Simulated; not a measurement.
Relaxation of a periodic cell of 36 atoms, H3C2N (contents 6 CH3CN, density as packed 0.98 g/cm³ with natural masses), to a largest force component of 0.3 eV/Å in at most 15 steps.

Level of theory: DFT LDA, scalar-relativistic, plane waves, PAW. Settings: accuracy low, cutoff 420 eV, k mesh 1x1x1, fermi-dirac smearing 0.05 eV, no spin polarisation.

```xyz
36
Lattice="7.4746 0.0000 0.0000 0.0000 7.4746 0.0000 0.0000 0.0000 7.4746" Properties=species:S:1:pos:R:3:forces:R:3
C 4.824 5.918 2.367 -1.40 0.17 0.08
C 3.417 6.244 2.588 -1.53 0.21 0.36
N 2.282 6.506 2.766 2.43 -0.51 -0.50
H 5.404 6.833 2.237 0.25 0.13 -0.05
H 5.220 5.368 3.222 0.06 -0.05 0.33
H 4.931 5.304 1.471 0.07 -0.02 -0.24
C 2.344 1.251 4.591 -0.47 1.91 -3.23
C 2.113 1.734 3.232 0.05 0.91 -0.92
N 1.927 2.124 2.135 0.83 -0.23 3.09
H 2.277 2.078 5.300 -0.17 0.41 0.01
H 1.597 0.500 4.854 -0.32 0.59 -0.97
H 3.336 0.802 4.666 0.05 0.04 -0.55
C 4.726 0.773 6.758 1.04 -1.22 -0.95
C 4.654 -0.500 6.044 2.03 -1.54 -0.86
N 4.597 -1.526 5.468 2.09 1.87 1.15
H 4.697 0.601 7.836 -0.12 -0.17 0.26
H 5.653 1.292 6.509 0.41 0.09 -0.26
H 3.882 1.407 6.480 0.97 -0.10 -0.36
C 0.174 4.994 5.770 -0.30 0.00 1.25
C -0.095 5.347 7.162 -0.21 0.41 1.18
N -0.312 5.632 8.284 0.53 -0.59 -2.37
H -0.342 4.068 5.511 -0.27 -0.31 -0.11
H -0.174 5.789 5.107 -0.10 0.23 -0.19
H 1.246 4.853 5.619 0.29 0.09 -0.03
C 6.747 2.153 1.722 -0.53 -0.06 1.16
C 6.812 2.140 3.182 0.02 -0.02 1.44
N 6.864 2.129 4.359 -0.28 -0.02 -2.42
H 6.757 3.181 1.356 0.10 0.39 -0.05
H 7.603 1.621 1.303 0.11 -0.09 0.15
H 5.830 1.667 1.383 -0.29 -0.05 0.05
C 2.174 1.017 7.449 -0.64 -1.09 -1.43
C 2.360 -0.044 6.462 -1.43 -2.39 0.83
N 2.510 -0.900 5.667 -2.35 0.93 3.30
H 2.478 0.668 8.438 0.01 -0.17 0.30
H 2.776 1.887 7.182 -0.71 0.34 0.60
H 1.124 1.314 7.488 -0.22 -0.08 -0.04
```

Where does it end, and by what steps?

The run ended unconverged. Limits of this set-up: coarse k mesh, low accuracy level. After 14 steps the energy has fallen by 4.705 eV; H34 moved furthest, 1.73 Å.

```csv
step,energy less start (eV),largest force component (eV/Å),accepted
0,0.0000,3.305,yes
1,-2.0453,1.054,yes
2,-2.9743,0.830,yes
3,-3.4284,0.594,yes
4,-3.7000,1.009,yes
5,-3.8725,0.806,yes
6,-4.0328,0.534,yes
7,-4.1660,0.541,yes
8,-4.3007,0.480,yes
9,-4.4101,0.543,yes
10,-4.4824,0.597,yes
11,-4.5488,0.657,yes
12,-4.6057,0.669,yes
13,-4.6567,0.626,yes
14,-4.7052,0.484,yes
```

```xyz
36
Lattice="7.4746 0.0000 0.0000 0.0000 7.4746 0.0000 0.0000 0.0000 7.4746" Properties=species:S:1:pos:R:3
C 4.141 5.314 2.172
C 3.023 6.097 2.579
N 2.095 6.707 2.906
H 4.780 5.855 1.432
H 4.775 5.100 3.068
H 3.775 4.361 1.714
C 2.610 1.568 4.614
C 2.939 1.968 3.278
N 3.222 2.293 2.201
H 2.832 2.389 5.321
H 1.528 1.322 4.661
H 3.185 0.652 4.869
C 5.440 0.738 6.661
C 5.461 -0.157 5.548
N 5.520 -0.869 4.640
H 5.819 0.204 7.554
H 6.074 1.610 6.413
H 4.412 1.079 6.870
C 0.633 4.845 5.580
C -0.022 5.249 6.783
N -0.549 5.586 7.759
H 0.373 3.800 5.331
H 0.293 5.485 4.745
H 1.723 4.973 5.701
C 6.320 2.730 1.826
C 6.666 2.451 3.182
N 6.951 2.231 4.279
H 6.594 3.767 1.553
H 6.855 2.033 1.160
H 5.228 2.595 1.693
C 1.301 0.707 7.803
C 2.226 -0.255 7.305
N 2.980 -1.036 6.908
H 0.819 0.271 8.699
H 1.840 1.618 8.123
H 0.547 0.943 7.034
```

Run time: 39 s on 1 thread of Arm Neoverse V2, on a shared host, peak memory 0.37 GiB.
